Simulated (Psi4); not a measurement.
F3In, singlet, geometry from GFN2-xTB (such geometries of metal compounds can be far from the true shape) (core potentials on In).

Here is a job for Psi4.
```
memory 2 GB

molecule mol {
0 1
  In    0.000000    0.000000    0.000000
  F    -1.677692   -1.020311    0.030266
  F     0.015199    1.844970   -0.672648
  F     1.662493   -0.824659    0.642382
}

set basis def2-svp
set reference rks

energy('svwn')
print_variables()
```

**Question.** Give the nuclear repulsion energy at the level SVWN/def2-SVP in Psi4.

**Answer.** 190.5900 Eh

**Question.** Predict the number of basis functions from SVWN/def2-SVP.

**Answer.** 68

**Question.** Predict the dipole moment from SVWN/def2-SVP.

**Answer.** 0.00 D

**Question.** Give the total energy at the level SVWN/def2-SVP.

**Answer.** -488.2258 Eh
